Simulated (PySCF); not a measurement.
B(H)(Me)2(PH3) (C2H10BP), SMILES CBC.P (of its parts, which are bonded in the computed structure), neutral, multiplicity 1.

The structure is a stationary point at B3LYP-D3(BJ)/def2-SVP. The structure was generated by enumeration; whether it is a known compound was not checked.

Computed with r2SCAN/def2-TZVP in PySCF.

Symmetry labels are those of the subgroup Cs that the program uses (full group Cs).

Computed valence orbital energies around the gap with their symmetry:
| orbital | symmetry | energy (eV) |
|---|---|---|
| HOMO−7 | A' | -11.07 |
| HOMO−6 | A' | -9.89 |
| HOMO−5 | A' | -9.73 |
| HOMO−4 | A" | -8.98 |
| HOMO−3 | A" | -8.87 |
| HOMO−2 | A' | -7.19 |
| HOMO−1 | A" | -7.01 |
| HOMO | A' | -6.80 |
| LUMO | A" | -0.28 |
| LUMO+1 | A' | -0.25 |
| LUMO+2 | A' | 0.30 |
| LUMO+3 | A' | 0.85 |
